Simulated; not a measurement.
The berkelium ion Bk57+, 40 electrons, occupied as [Kr] 4d4. All-electron calculation, scalar-relativistic Kohn-Sham, r2SCAN, spin-polarised, spherical densities, finite nucleus; open shells are filled with parallel spins first (spin-orbit coupling, left out, can overturn this in heavy ions); meta-GGA in the generalised Kohn-Sham scheme; Fermi nuclear charge, rms radius 5.82 fm (estimated from 0.836 A^(1/3) + 0.57 fm). Program: a radial shooting solver on a logarithmic mesh with Libxc functionals.

Normalised radial functions P(r) = r R(r), r in bohr:

r,4p up,4p down,4d up
0.0006575,0.0080,0.0080,0.0000
0.0007413,0.0097,0.0097,0.0000
0.0008291,0.0116,0.0115,0.0001
0.0009349,0.0140,0.0139,0.0001
0.001054,0.0169,0.0169,0.0001
0.001188,0.0204,0.0204,0.0001
0.00134,0.0246,0.0246,0.0002
0.001511,0.0297,0.0297,0.0003
0.00169,0.0354,0.0354,0.0004
0.001905,0.0427,0.0427,0.0005
0.002148,0.0515,0.0514,0.0007
0.002422,0.0620,0.0619,0.0009
0.002731,0.0746,0.0745,0.0013
0.003079,0.0897,0.0895,0.0018
0.003444,0.1063,0.1061,0.0024
0.003883,0.1273,0.1271,0.0032
0.004378,0.1522,0.1520,0.0044
0.004936,0.1815,0.1812,0.0060
0.005566,0.2157,0.2154,0.0082
0.006275,0.2555,0.2551,0.0112
0.007075,0.3015,0.3010,0.0152
0.007914,0.3502,0.3497,0.0202
0.008923,0.4090,0.4083,0.0274
0.01006,0.4745,0.4737,0.0369
0.01134,0.5462,0.5453,0.0497
0.01279,0.6230,0.6220,0.0665
0.01442,0.7031,0.7019,0.0887
0.01613,0.7782,0.7769,0.1153
0.01819,0.8550,0.8535,0.1519
0.0205,0.9225,0.9209,0.1986
0.02312,0.9737,0.9719,0.2573
0.02607,0.9998,0.9979,0.3301
0.02939,0.9910,0.9891,0.4186
0.03287,0.9423,0.9404,0.5164
0.03706,0.8375,0.8356,0.6372
0.04179,0.6709,0.6692,0.7729
0.04712,0.4395,0.4380,0.9189
0.05312,0.1472,0.1461,1.0672
0.0599,-0.1928,-0.1933,1.2056
0.067,-0.5314,-0.5313,1.3113
0.07554,-0.8825,-0.8818,1.3799
0.08517,-1.1759,-1.1746,1.3795
0.09603,-1.3595,-1.3575,1.2869
0.1083,-1.3836,-1.3810,1.0826
0.1221,-1.2123,-1.2091,0.7571
0.1376,-0.8356,-0.8318,0.3168
0.154,-0.3207,-0.3166,-0.1750
0.1736,0.3471,0.3505,-0.7451
0.1957,1.0415,1.0438,-1.2970
0.2207,1.6498,1.6506,-1.7572
0.2488,2.0680,2.0666,-2.0581
0.2805,2.2289,2.2263,-2.1548
0.3138,2.1386,2.1369,-2.0548
0.3538,1.8328,1.8330,-1.7774
0.3989,1.4025,1.4047,-1.3912
0.4497,0.9541,0.9576,-0.9793
0.5071,0.5723,0.5760,-0.6146
0.5717,0.2995,0.3025,-0.3402
0.6395,0.1430,0.1450,-0.1728
0.721,0.0552,0.0563,-0.0721
0.8129,0.0177,0.0182,-0.0253
0.9166,0.0046,0.0048,-0.0073

4p up: eigenvalue -3967.3 eV, 2 radial nodes at r = 0.0561, 0.163 bohr, <r> = 0.287 bohr, 90 % of the charge inside 0.410 bohr. 4p down: eigenvalue -3945.4 eV, 2 radial nodes at r = 0.0560, 0.163 bohr, <r> = 0.288 bohr, 90 % of the charge inside 0.410 bohr. 4d up: eigenvalue -3563.0 eV, 1 radial node at r = 0.148 bohr, <r> = 0.285 bohr, 90 % of the charge inside 0.415 bohr.

The calculation behind this needed 0.15 s of wall time on one thread (processor not recorded).
